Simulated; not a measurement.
Values are calculated unless marked as measured or tabulated.
Ionisation of neutral seaborgium, [Rn] 5f14 6d4 7s2, to Sg+, [Rn] 5f14 6d3 7s2, under several functionals. Dirac Kohn-Sham, spin-unpolarised, spherical densities, point nucleus; open shells fill j = l - 1/2 first; a radial shooting solver on a logarithmic mesh with Libxc functionals.

functional,E(Sg) (hartree),Exc (hartree),IE (eV),-e(HOMO) (eV),<r> HOMO (bohr),IE error (eV)
PBE,-40828.3444,-630.3972,8.024,3.964,2.290,+0.224
exchange-only B88,-40824.1138,-626.1202,7.118,3.142,2.327,-0.682
PW91,-40831.2270,-633.3088,8.093,4.024,2.289,+0.293
XLYP,-40831.8186,-633.8882,7.917,3.860,2.300,+0.117
"LDA (Slater exchange, Perdew-Wang correlation)",-40808.4421,-610.3246,8.288,4.191,2.279,+0.488
BP86,-40832.0048,-634.0888,8.176,4.106,2.287,+0.376
revPBE,-40829.1811,-631.2430,7.959,3.904,2.290,+0.159
Wu-Cohen GGA,-40825.9322,-627.9680,8.084,4.002,2.283,+0.284

NIST Atomic Spectra Database: 7.8 eV (semi-empirical). Closest: XLYP. The Delta-SCF values span 1.17 eV, the total energies 23.56 hartree. The highest occupied level is 6d3/2. Spin polarisation and multiplet splitting are left out, so open shells lie too high by an amount that depends on their filling.

Beside tabulated values, note that spin-unpolarised runs miss the spin-polarisation part of the exchange energy of open shells.

Timing: 16 timed runs behind this took 0.3 to 0.32 s of wall time each (median 0.32 s), on one thread (processor not recorded).
